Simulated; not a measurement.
Program: an electronic-structure code. Geometries: PBE0-D4/def2-TZVP. ΔE: electronic, gas phase. CCSD(T)/CBS adds triple-zeta CCSD(T) − MP2 to the extrapolated MP2 energy (def2 sets, frozen cores). Each species was taken in one conformer, which may not be the lowest.

Consider the ligand exchange at a B–C bond: `BCOC` + `CN[SiH2]F` → `BN(C)[SiH2]F` + `COC`.

```
       species  MP2/def2-TZVPP energy (Eh)
        `BCOC`                  -180.07342
   `CN[SiH2]F`                  -485.13413
`BN(C)[SiH2]F`                  -510.53272
         `COC`                  -154.72877
```

Work out ΔE.

ΔE = (-510.53272) + (-154.72877) − (-180.07342) − (-485.13413) = -0.05394 Eh = -1.47 eV. CCSD(T)/CBS gives -1.42 eV.

Largest T1 diagnostic among the species: 0.012.

In def2-TZVPP, CCSD(T) changes the Hartree–Fock value by −0.12 eV (the triples alone add −0.03 eV) and MP2 changes it by −0.15 eV. The D4 term adds −0.04 eV with B3LYP and −0.02 eV with PBE0; it sums over pairs of atoms, weighted by their polarisabilities, and B3LYP, whose exchange is more repulsive, gets the larger term.

B3LYP here is the variant with VWN-RPA as its local correlation; programs differ in this.

Wall times of runs on species here (9 to 12 atoms): PBE0-D4/def2-TZVPP single point (4 runs), 1.1 to 3.2 s each; PBE0-D4/def2-TZVP vibrational analysis (3 runs), 36 s to 3.2 min each. They ran on 2 to 4 threads of AMD EPYC 7R13 or Arm Neoverse V1. The hosts were shared, so the times are rough. The program was a development build.
